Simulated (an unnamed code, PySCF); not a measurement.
CH$_{2}$AlNO (SMILES O=C=[N][AlH2]), singlet, geometry from GFN2-xTB (such geometries of metal compounds can be far from the true shape), with bond 2-1 at 2.4 times its length. Base run: CASSCF(2,3)/cc-pVDZ run with PySCF.

The PySCF input:
```python
from pyscf import gto, scf, mcscf
import numpy

mol = gto.Mole()
mol.atom = '''
    Al   -0.74414629   -1.47988252    0.47371477
    H     0.87910079   -3.60855498    3.00262131
    H    -2.07655989   -1.89764237   -0.16235581
    N     0.02782690    0.05533932   -0.01771428
    C     0.54569867    1.08523005   -0.34738535
    O     1.04365934    2.07552363   -0.66438125
'''
mol.basis = 'cc-pvdz'
mol.verbose = 4
mol.build()

mf = scf.RHF(mol)
mf.kernel()
mc = mcscf.CASSCF(mf, 3, 2)
mc.fix_spin_(ss=0.0)
mc.kernel()
occ = numpy.linalg.eigvalsh(mc.fcisolver.make_rdm1(mc.ci, mc.ncas, mc.nelecas))[::-1]
ss = mc.fcisolver.spin_square(mc.ci, mc.ncas, mc.nelecas)[0]
print('natural occupations', occ.round(4), ' <S^2>', round(ss, 4))
```

Programs used: unnamed code, PySCF; a row that names a program was run with it.

Each row names what was changed in the base input (with any setting that the change needs).

| change | ΔE vs base (kcal/mol) | natural occupations | <S^2> of the state |
|---|---|---|---|
| base | 0.000 | 1.38 0.62 0.00 | 0.00 |
| code = unnamed; correction = SC-NEVPT2, all electrons | -318.6 | - | - |
| correction = SC-NEVPT2 | -319.1 | 1.38 0.62 0.00 | 0.00 |
| active space = 4 electrons, 5 orbitals | [?] | [?] | 0.00 |
| start = MP2 natural orbitals | 0.076 | 1.37 0.63 0.00 | 0.00 |
| solver = newton | 0.000 | 1.38 0.62 0.00 | 0.00 |
| state_average = 2 states | [?] | - | - |
| active space = 10 electrons, 9 orbitals | -16.01 | 2.00 2.00 2.00 1.97 1.38 0.62 0.02 0.01 0.01 | 0.00 |
| code = unnamed | -0.028 | - | - |
| active space = 2 electrons, 2 orbitals | 0.076 | 1.37 0.63 | 0.00 |
| orbitals = fixed (CASCI); correction = SC-NEVPT2 | [?] | [?] | 0.00 |

**Question.** Complete the blanks.

**Answer.** 
- active space = 4 electrons, 5 orbitals, ΔE vs base (kcal/mol): -12.21
- active space = 4 electrons, 5 orbitals, natural occupations: 1.97 1.38 0.62 0.02 0.01
- state_average = 2 states, ΔE vs base (kcal/mol): 1.27
- orbitals = fixed (CASCI); correction = SC-NEVPT2, ΔE vs base (kcal/mol): -316.9
- orbitals = fixed (CASCI); correction = SC-NEVPT2, natural occupations: 1.48 0.52 0.00

Active orbitals are taken around the Fermi level unless the row says otherwise; CASSCF can end in different local minima, and two programs can end on different orbitals. State-averaged rows give the lowest state.
